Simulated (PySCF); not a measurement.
Substituent effects on chemical shifts

Parent skeleton `[OH:1][B:2]([OH:3])[c:4]1[cH:5][cH:6][cH:7][cH:8][cH:9]1`; one hydrogen on atom 7 is replaced by X. Hydrogens on one atom are averaged.

[PySCF: geometry from PBE0-D3(BJ)/def2-SVP; shieldings: GIAO PBE0/pcSseg-1; equivalent nuclei averaged; relativity neglected; no solvent; one conformer]

Scale: ¹⁷O (334.56 ppm) against H2O; BF3·OEt2 for ¹¹B (100.73 ppm); ¹³C (184.41 ppm) and ¹H (31.27 ppm) vs TMS (reference shieldings calculated alike).

Parent (X = H): O1/O3 107.3, B2 26.9, C4 134.5, C5/C9 139.2, C6/C8 133.3, C7 137.1, H(C5)/H(C9) 7.84, H(C6)/H(C8) 7.51 ppm. Effects are Δδ = δ(X) − δ(H), positive for deshielding.

(1) Give Δδ (ppm) for X = NH2, Br, CH3, SH.

(2) Which position responds most, and to which substituents?

Results:

(1) 
```tsv
X	SMILES	O1/O3	B2	C4	C5/C9	C6/C8	C7	H(C5)/H(C9)	H(C6)/H(C8)
NH2	Nc1ccc(B(O)O)cc1	+2.8	-0.7	-12.6	+4.3	-18.1	+16.6	+0.10	-0.99
Br	OB(O)c1ccc(Br)cc1	+6.1	-0.8	-1.1	+3.3	+3.5	+9.8	+0.24	+0.05
CH3	Cc1ccc(B(O)O)cc1	-0.6	-0.1	-3.3	+0.0	+0.6	+9.6	-0.11	-0.19
SH	OB(O)c1ccc(S)cc1	+1.0	+0.0	-5.0	+0.5	-3.1	+9.7	-0.24	-0.37
```

(2) C6/C8: from -18.1 ppm with NH2 to +3.5 ppm with Br.

Experimental scales use liquid or dissolved standards, which lie at an offset from isolated H2O (liquid H2O: subtract about 36 ppm).

Spin–orbit coupling is absent, so the carbon bonded to Br is computed too deshielded.

Timing: 5 timed runs behind this (PBE0/pcSseg-1 NMR shielding; inputs of 16 to 19 atoms) took 20 to 40 s of wall time each (median 23 s), on one thread of AMD EPYC 9R45 or Intel Xeon 6975P-C (where recorded). Some hosts were shared with other jobs.
